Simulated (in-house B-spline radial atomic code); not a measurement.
# Ionising the dubnium ion Db³⁺ with different functionals

Computed with an all-electron radial atomic-structure program (B-spline basis): scalar-relativistic (spin-free X2C) Hamiltonian, Fermi nucleus of rms radius 5.95995 fm, spin-polarised at highest spin, spherical fractional occupations for the functionals, and exact exchange of hybrids averaged over the configuration. The ionisation energy is the difference of two self-consistent energies, [Rn] 5f14 6d2 → [Rn] 5f14 6d1, without Breit or QED terms; ε is the level of the shell that loses the electron (its least bound occupied spin orbital). There is no spin-orbit coupling in this Hamiltonian.

```csv
method,rung,ΔSCF (eV),-ε(6d) (eV)
PBE0,global hybrid,?,?
B3LYP,global hybrid,33.10,28.98
TPSSh,global hybrid,?,?
BHandHLYP,global hybrid,32.85,30.38
r2SCAN0,global hybrid,32.91,29.19
B97-1,global hybrid,32.72,28.71
HSE06,range-separated hybrid,32.98,28.78
wB97X,range-separated hybrid,32.50,31.26
CAM-B3LYP,range-separated hybrid,33.07,30.64
LC-wPBE,range-separated hybrid,32.91,31.98
```

Problem. What does TPSSh give?

Solution. ΔSCF 32.85 eV, and -ε(6d) = 28.26 eV.

Problem. What does PBE0 give?

Solution. ΔSCF 32.99 eV, and -ε(6d) = 29.20 eV.

Problem. Among the functionals, which spreads more, the ΔSCF values or the orbital energies?

Solution. The orbital energies: ΔSCF values span about 0.60 eV and the orbital energies 3.72 eV; here energy differences depend much less on the functional than eigenvalues do.

Problem. How do they compare with the NIST value?

Solution. NIST lists 33 eV ± 1.7 (tabulated theory, ground level to ground level). Errors run from -0.50 to +0.10 eV; all lie within about twice that uncertainty, so the table can't rank the methods.

Cost: 10 timed runs behind this took 0.5 to 3.7 s of wall time each (median 0.72 s), on one thread (processor not recorded).
